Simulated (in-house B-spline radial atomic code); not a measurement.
OLYP excitations of Ra2+

Method: OLYP. Computed with a B-spline radial code for spherical atoms: linear response of the closed shell [Xe] 4f14 5d10 6s2 6p6 with the functional's adiabatic kernel; scalar-relativistic (spin-free one-electron X2C), finite nucleus, no spin-orbit coupling, no double excitations, S, P, D and F terms only; shells from n = 4 respond. Only terms of natural parity with L up to 3 were computed.

Spin-orbit coupling is strong here, so these LS terms don't match observed levels.

Command:
```bash
python run_td.py task.json out
```
Settings (radii: box in bohr, nucleus in fm):
```
Z                        88
electrons                86
configuration            [Xe] 4f14 5d10 6s2 6p6
hamiltonian              x2c
method                   optx,lyp
box_radius               29.48
rms_radius               5.7211
intervals                72
```

Run time, properties included: 3.7 s on 1 thread of Intel(R) Xeon(R) Platinum 8559C (Emerald Rapids), with other jobs on the host.

The lowest states, in the order of their Tamm-Dancoff energies; the method's threshold (minus the highest occupied level) is 28.722 eV. Labels give the largest channel, * marks a mixed state, and oscillator strengths are full-response dipole values. Semilocal kernels can invert the small singlet-triplet splittings of Rydberg terms. Energies in eV:

```tsv
state	full response	Tamm-Dancoff	oscillator strength
6p → 7s 3P*	15.573	15.631	-
6p → 7s 1P	?	?	?
6p → 6d 3P*	16.161	16.204	-
6p → 6d 3F	16.189	16.266	-
6p → 6d 1F	17.124	17.143	-
6p → 5f 3D*	?	?	-
6p → 7p 3S	19.476	19.499	-
6p → 7p 1D	19.596	19.605	-
```

Q: Where does 6p → 7s 1P lie?

A: At 16.034 eV in full response, 16.052 eV in Tamm-Dancoff, oscillator strength 0.37.

Q: Where does 6p → 5f 3D lie?

A: At 19.170 eV in full response, 19.226 eV in Tamm-Dancoff.

Q: How large is the singlet-triplet splitting of 6p → 7s (P terms) in Tamm-Dancoff?

A: 0.421 eV, from the unrounded values.

Q: What polarisabilities and dispersion coefficient does the method give?

A: Dipole 13.61 bohr³, quadrupole 67.52 bohr⁵, C6 121.4 hartree·bohr⁶ for two such species.
